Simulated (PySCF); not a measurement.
**Computed NMR parameters against published values**

Mapped SMILES: `[NH2:1][CH2:2][c:3]1[cH:4][cH:5][cH:6][cH:7][cH:8]1`. Hydrogens are named by the atom that carries them.

Published estimates (parent shift plus substituent increments) and measurements: δ $^{13}$C C5/C7 128.3; C4/C8 127.1; C6 126.5 ppm (estimated from measurements, as parent shift plus tabulated substituent increment; solution, not stated per compound (mostly CDCl3 or CCl4); Pretsch, Buehlmann, Badertscher, Structure Determination of Organic Compounds, 4th ed. (2009)).

- shielding tensors at B97-2/pcSseg-2 (GIAO)
- PBE0-D3(BJ)/def2-TZVP geometry
- code: PySCF 2.14
- isolated molecule, rapidly exchanging positions averaged, relativity neglected, one computed conformer

Q: What does the calculation give, and how does it compare?

A: 
Reference values: estimated from measurements, as parent shift plus tabulated substituent increment (solution, not stated per compound (mostly CDCl3 or CCl4); Pretsch, Buehlmann, Badertscher, Structure Determination of Organic Compounds, 4th ed. (2009)).
| atoms | quantity | reference | computed | computed, scaled |
| --- | --- | --- | --- | --- |
| C5/C7 | δ $^{13}$C | 128.3 | 135.9 | 129.1 |
| C4/C8 | δ $^{13}$C | 127.1 | 134.1 | 127.4 |
| C6 | δ $^{13}$C | 126.5 | 133.2 | 126.4 |

Computed shifts are σ(ref) − σ with the named reference compound (TMS for H and C) calculated as an isolated molecule at the same level. The measured values may be among those fitted. Empirical linear scaling, fitted to shifts measured mostly in CDCl3 for H and C (δ vs TMS): $^{13}$C: δ = 176.83 − 0.965σ (rms 2.0 ppm, 507 shifts, 2.1 ppm with the 1 outlier that the fit left out). Occasional misses reach two or three times the rms, and more in compound classes unlike the fitted ones.

Q: How far are the unscaled $^{13}$C shifts from the references?

A: Mean signed difference +7.10 ppm, mean absolute 7.10 ppm over 3 comparisons; the largest is +7.6 ppm at C5/C7 (aromatic CH).

The B97-2/pcSseg-2 NMR shielding run behind this (17 atoms in its input) took 81 s on 2 threads of Intel Xeon at 2.7 GHz, with a peak memory of 2.8 GiB. The host was shared, so the time is rough.
